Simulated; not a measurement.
Someone proposes this structure and relaxes it. PdS, multiplicity 3.

```xyz
2

Pd     0.0050     0.0066    -1.1041
S     -0.0050    -0.0066     1.1041
```
Charge 0, spin multiplicity 3.

Task: Describe the outcome of relaxing it with B3LYP (VWN5)/def2-TZVP with def2 ECPs, unrestricted.

Result: After 5 energy evaluations the energy has fallen by 1.30 kcal/mol and the intended bonds are there. The end point (C∞v): minimum.

Final geometry:
```xyz
2

Pd     0.0048     0.0063    -1.0596
S     -0.0048    -0.0063     1.0596
```

No other multiplicity that converged ends lower. At the end point <S²> = 2.01. Spin–orbit coupling is left out, which matters for heavy atoms. Bonds are judged by distance (1.2 times the sum of covalent radii, 1.32 for bridging hydrogen, 1.5 where pieces are held stiffly; atoms across a flat four-ring of two O, N, S or halogen bridges, and doubly bridged s-block atoms, are not joined).
